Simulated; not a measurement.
`F[SiH](F)[AlH2]` + `BO` → `OB[SiH](F)[AlH2]` + H–F at 400 K and 1 bar (formal exchange of groups at the Si–F bond).

Computed with an electronic-structure code on PBE0-D4/def2-TZVP structures; ΔE is electronic, products minus reactants. CBS: MP2 limit from def2 TZ/QZ plus the TZ coupled-cluster correction, frozen cores. This one scheme is used for every species. One conformer a species, not always the lowest.

| species | CCSD(T)/CBS energy (Eh) | H − E (kJ/mol) | S (J/(mol·K)) |
| --- | --- | --- | --- |
| `F[SiH](F)[AlH2]` | -732.58614 | 103.2 | 372.5 |
| `BO` | -101.80414 | 108.2 | 244.0 |
| `OB[SiH](F)[AlH2]` | -733.93198 | 177.0 | 424.1 |
| H–F | -100.39570 | 36.5 | 182.2 |

H − E and S are ideal-gas, rigid-rotor, harmonic terms from PBE0-D4/def2-TZVP, for one conformer and one mirror image of each species. 1 Eh = 2625.50 kJ/mol, R = 8.31446 J/(mol·K).

Problem. By hand: ΔE, ΔH, ΔS and ΔG.

Solution. ΔE = (-733.93198) + (-100.39570) − (-732.58614) − (-101.80414) = 0.06260 Eh = 164.4 kJ/mol. Δ(H − E) = 177.0 + 36.5 − 103.2 − 108.2 = 2.1, so ΔH = 166.5 kJ/mol. ΔS = 424.1 + 182.2 − 372.5 − 244.0 = -10.2 J/(mol·K). ΔG = 166.5 − 400 × (-10.2)/1000 = 170.6 kJ/mol.

Problem. By hand: the equilibrium constant, and the temperature at which ΔG would vanish if ΔH and ΔS stayed fixed.

Solution. log₁₀ K = −ΔG/(RT ln 10) = -22.3. ΔH and −TΔS have one sign here, so there is no such temperature.

The number of gas molecules stays the same, so ΔS is small and ΔH decides. A doubt of 5 kJ/mol in ΔE shifts log₁₀ K by 0.7 here. Other conformers and mirror images would add mixing entropy, several J/(mol·K) or more a flexible species. Modes under 60 cm⁻¹, often nearly free rotors, make the harmonic entropy too high. These are equilibria of isolated gas molecules and say nothing of rates. Largest T1 diagnostic: 0.014 (customary marks: 0.02 for closed shells, 0.045 for open ones).

ΔS is within the doubt of such terms, so its sign, and with it that verdict, could turn.

Wall-clock times of runs on species here (2 to 10 atoms): PBE0-D4/def2-TZVP relaxation (4 runs), 0.76 s to 4.6 min each; PBE0-D4/def2-TZVP vibrational analysis (4 runs), 1.2 s to 3.3 min each. They ran on 2 to 4 threads of Intel Xeon at 2.5 GHz or virtual AMD Turin (where recorded). Some hosts were shared, so the times are rough. The program was a development build.
